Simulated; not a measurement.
Reaction (ligand exchange at the Si–O bond): `CO[SiH](N)S` + H–F → `N[SiH](F)S` + CH₃OH

Program: an electronic-structure code. Geometries: PBE0-D4/def2-TZVP. ΔE: electronic, gas phase. CCSD(T)/CBS is the MP2 limit (def2-TZVPP, def2-QZVPP) plus CCSD(T) − MP2 in def2-TZVPP, frozen cores. This one scheme is used for every species. Functionals use def2-TZVPP. HSE06 is defined as in plane-wave codes. One conformer a species, not always the lowest.

| level | ΔE (kcal/mol) | difference from CCSD(T)/CBS |
| --- | --- | --- |
| LDA (SPW92) | -10.2 | -0.3 |
| B97M-V | -11.9 | -2.0 |
| ωB97M-V | -11.0 | -1.1 |
| PBE | -12.1 | -2.2 |
| PBE0 | -11.7 | -1.8 |
| r2SCAN0 | -11.5 | -1.6 |
| HSE06 | -11.6 | -1.7 |
| CAM-B3LYP | -12.8 | -2.9 |
| CCSD(T)/def2-SVP | -11.1 | -1.2 |
| SCS-MP2/def2-TZVPP | -10.2 | -0.3 |
| CCSD(T)/CBS | -9.9 | 0 |

Largest T1 diagnostic among the species: 0.011.

At CCSD(T), def2-SVP lies −1.2 kcal/mol from the extrapolated value and def2-TZVPP +0.0 kcal/mol. In def2-TZVPP, CCSD(T) changes the Hartree–Fock value by +3.4 kcal/mol (the triples alone add +0.6 kcal/mol) and MP2 changes it by +4.1 kcal/mol.

CCSD(T)/CBS has its own doubt, a few kJ/mol and more with outer-core shells, so smaller differences from it don't rank the levels.

Wall-clock times of runs on species here (2 to 12 atoms): CCSD(T)/def2-SVP single point (4 runs), 0.15 to 2.2 s each; PBE0-D4/def2-TZVP vibrational analysis (4 runs), 1.2 to 95 s each. They ran on 2 to 4 threads of AMD EPYC 9R45 or Arm Neoverse V2 (where recorded). Some hosts were shared, and the program was a development build.
